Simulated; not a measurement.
Cartesian coordinates (Å):
```xyz
5

C     -0.6062     0.0028    -0.1236
C      0.6861    -0.0032    -0.2911
S      2.2241    -0.0103    -0.4905
H     -1.1820     0.9005    -0.3157
H     -1.1221    -0.8898     0.2100
```
Charge +1, spin multiplicity 2.

Level of theory: frozen-core CCSD(T)/cc-pVQZ // PBE0-D3(BJ)/def2-TZVP. The geometry is that of the parent before the electron was removed.

The HF energy is -474.14862 Ha. The MP2 correlation energy is -0.44785 Ha.

Question: Estimate the CCSD correlation energy, the (T) correction, the total energy and the T1 diagnostic.

Answer: 
```
Item                             Value
-----------------------  -------------
CCSD correlation energy    -0.48502 Ha
(T) correction             -0.02757 Ha
CCSD(T) total energy     -474.66122 Ha
T1 diagnostic                    0.043
```
